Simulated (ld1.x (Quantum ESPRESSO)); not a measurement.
**Th: PAW pseudisation with PBE, scalar-relativistic reference atom.**

| Property | Result |
| --- | --- |
| Element | Th |
| Generator | ld1.x (Quantum ESPRESSO) 7.5 |
| Type | PAW |
| Functional | PBE |
| Relativity | scalar-relativistic |
| Frozen core | [Xe] 4f14 5d10 |
| Valence charge | 12 |
| Reference configuration | 5f0 6s2 6p6 6d2 7s2 7p0 |
| Partial waves | 6s (bound): rcut 1.95, rcutus 2.10 bohr; 7s (bound): rcut 1.95, rcutus 2.10 bohr; 6p (bound): rcut 3.50, rcutus 3.90 bohr; 7p (bound, empty): rcut 3.50, rcutus 3.90 bohr; 6d (bound): rcut 2.60, rcutus 2.80 bohr; 6d channel at 1.85 Ry: rcut 2.60, rcutus 2.80 bohr; 5f (bound, empty): rcut 1.90, rcutus 2.15 bohr; 5f channel at 1.2 Ry: rcut 1.90, rcutus 2.15 bohr |
| Local potential | all-electron potential smoothed inside 3.15 bohr (lloc = -1) |
| Core correction | Bessel-smoothed model core, default radius (core density twice the valence density) |
| Augmentation charge | BG, radius 1.55 bohr |

(1) Estimate the cutoffs (Ry, on a coarse ladder) from which the occupation-weighted sum of valence levels, in a spherical-Bessel basis at the reference potential, stays within 10 and 1 mRy of its value at 400 Ry.

(2) What does a ghost test show?

(3) Is the overlap operator S = 1 + Σ q|β⟩⟨β| positive definite (Bessel basis up to 400 Ry)?

## Answers

(1) 12 Ry and 15 Ry. The cutoffs count occupied waves only; the empty 5f level needs 25 Ry at the loose tolerance.

(2) No extra level below or beside the all-electron valence levels (s, p, d, f tested).

(3) Yes: its lowest eigenvalue is 0.18 (s channel).

Its largest configuration-test error is +227 meV (5f0 6s2 6p6 6d1 7s0 7p0). Test run stopped at test 4 of 7 (negative rho).

Run time: the calculation behind this took 2.8 s on one thread (processor not recorded).
